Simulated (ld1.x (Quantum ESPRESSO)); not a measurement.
# Before and after: TM semilocal potential for neptunium (Np)

```json
{
  "Element": "Np",
  "Generator": "ld1.x (Quantum ESPRESSO) 7.5",
  "Type": "norm-conserving Troullier–Martins (semilocal form)",
  "Functional": "PBEsol",
  "Relativity": "scalar-relativistic",
  "Frozen core": "[Xe] 4f14 5d10 6s2",
  "Valence charge": "13",
  "Reference configuration": "5f4 6p6 6d1 7s2 7p0",
  "Partial waves": "7s (bound): rc 2.85 bohr; 6p (bound): rc 1.95 bohr; 5f (bound): rc 1.45 bohr; 6d (bound): rc 4.20 bohr",
  "Local potential": "the d channel",
  "Core correction": "none"
}
```

Change: all radii scaled by about 1.26 (s 3.60, p 2.46, d 5.30, f 1.82 bohr).

Cutoffs: the cutoffs (Ry, on a coarse ladder) from which the occupation-weighted sum of valence levels, in a spherical-Bessel basis at the reference potential, stays within 10 and 1 mRy of its value at 400 Ry; they do not see the model core or the augmentation charge, which bear on the density cutoff. Errors are all-electron minus pseudo energies relative to the spin-unpolarised reference configuration.

How do hardness, ghosts and transferability respond?

The potential gets softer (110 Ry and 140 Ry → 90 Ry and 100 Ry); of the 6 tests that both files solve, the error grows in 5 and shrinks in 0 by more than 15 % and 0.3 meV (median size 22.3 → 67.9 meV); neither file shows a bound ghost at the reference potential, the only one tested. A larger radius leaves more room for a smooth pseudo-wave, so fewer plane waves are needed. More of the atom is replaced by a form fitted at one configuration, so other configurations suffer. A semilocal file is local in each channel, so a ghost entry of none says nothing of the separable form that plane-wave codes build from it.

| quantity | base | changed |
| --- | --- | --- |
| cutoff, loose | 110 Ry | 90 Ry |
| cutoff, tight | 140 Ry | 100 Ry |
| loose cutoff by channel (10 mRy a level) | s 6 Ry, p 25 Ry, f 100 Ry, d 8 Ry | s 6 Ry, p 15 Ry, f 80 Ry, d 6 Ry |
| bound ghosts | none | none |
| tests counted (converged, no solver errors) | 6 of 7 | 6 of 7 |
| error for 5f4 6p6 6d1 7s1 7p0, meV [ΔE 6.86 eV] | -5.4 | -15 |
| error for 5f4 6p6 6d1 7s0 7p0, meV [ΔE 19.09 eV] | -27 | -78 |
| error for 5f4 6p6 6d0 7s0 7p0, meV [ΔE 37.41 eV] | +13 | +151 |
| error for 5f3 6p6 6d1 7s2 7p0, meV [ΔE 9.63 eV] | +33 | -36 |
| error for 5f4 6p6 6d0 7s2 7p0, meV [ΔE 5.41 eV] | +17 | +58 |
| error for 5f3 6p6 6d2 7s2 7p0, meV [ΔE 3.24 eV] | -37 | -119 |

Base: Tests not counted: 5f4 6p6 6d0 7s2 7p1 (pseudo-atom not self-consistent, printed error -841 eV). ld1.x printed “convergence not achieved” for 4 of the counted tests; their residual had stalled under 1e-8, short of the target of 1e-14. Changed file: Tests not counted: 5f4 6p6 6d0 7s2 7p1 (an occupied level unbound or not found, printed error -29.9 eV). ld1.x printed “convergence not achieved” for 4 of the counted tests; their residual had stalled under 1e-8, short of the target of 1e-14.

Run times: of two timed runs behind this, the shorter took 6 s of wall time and the longer 6.4 s, on one thread (processor not recorded).
